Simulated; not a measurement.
Program: an electronic-structure code. Geometries: PBE0-D4/def2-TZVP. ΔE: electronic, gas phase. CBS: MP2 limit from def2 TZ/QZ plus the TZ coupled-cluster correction, frozen cores. This one scheme is used for every species. Functionals use def2-TZVPP. B3LYP here is the variant with VWN-RPA as its local correlation; programs differ in this. One conformer a species, not always the lowest.

`[AlH2][O][AlH2]` + `CCO` → `CC[O][AlH2]` + `[OH][AlH2]`  (ligand exchange at the Al–O bond)

```
             level  ΔE (kJ/mol)  difference from CCSD(T)/CBS
            PBE-D4         19.0                         -4.5
           BLYP-D4         18.3                         -5.2
           PBE0-D4         22.4                         -1.1
          PBE-QIDH         24.9                          1.4
               PBE         20.2                         -3.3
             B3LYP         23.2                         -0.3
             BHLYP         26.1                          2.6
       HF/def2-SVP         36.0                         12.5
SCS-MP2/def2-QZVPP         24.7                          1.2
      HF/CBS(def2)         31.2                          7.7
       CCSD(T)/CBS         23.5                            0
```

Question: What do rigid-rotor, harmonic-oscillator terms from PBE0-D4/def2-TZVP frequencies (298.15 K, 1 bar) make of the CCSD(T)/CBS value? (Best estimate.)

Answer: the program gave: ΔZPE = -2.1 kJ/mol, ΔH = +21.0 kJ/mol, ΔS = 5 J/(mol·K), ΔG = +19.7 kJ/mol.

Largest T1 diagnostic among the species: 0.013.

In def2-TZVPP, CCSD(T) changes the Hartree–Fock value by −6.3 kJ/mol (the triples alone add −1.1 kJ/mol) and MP2 changes it by −7.2 kJ/mol. Leaving LDA and LC-ωPBE aside and taking each functional with its dispersion term where it has one, the values, not all of them listed here, spread over 7.3 kJ/mol, from revPBE-D4 to BHLYP-D4. LDA lies −3.0 kJ/mol from PBE without D4.

CCSD(T)/CBS has its own doubt, a few kJ/mol and more with outer-core shells, so smaller differences from it don't rank the levels.

Wall-clock times of runs on species here (5 to 11 atoms): CCSD(T)/def2-SVP single point (4 runs), 0.51 to 6 s each; BLYP-D4/def2-TZVPP single point (4 runs), 0.55 to 3.1 s each; PBE-D4/def2-TZVPP single point (4 runs), 0.7 to 3.7 s each; PBE0-D4/def2-TZVP relaxation (4 runs), 2.9 to 45 s each; CCSD(T)/def2-TZVPP single point (4 runs), 2.9 s to 2.6 min each; PBE0-D4/def2-TZVP vibrational analysis (4 runs), 22 s to 3.3 min each. They ran on 2 threads of Arm Neoverse V1 (where recorded). Some hosts were shared, and the program was a development build.
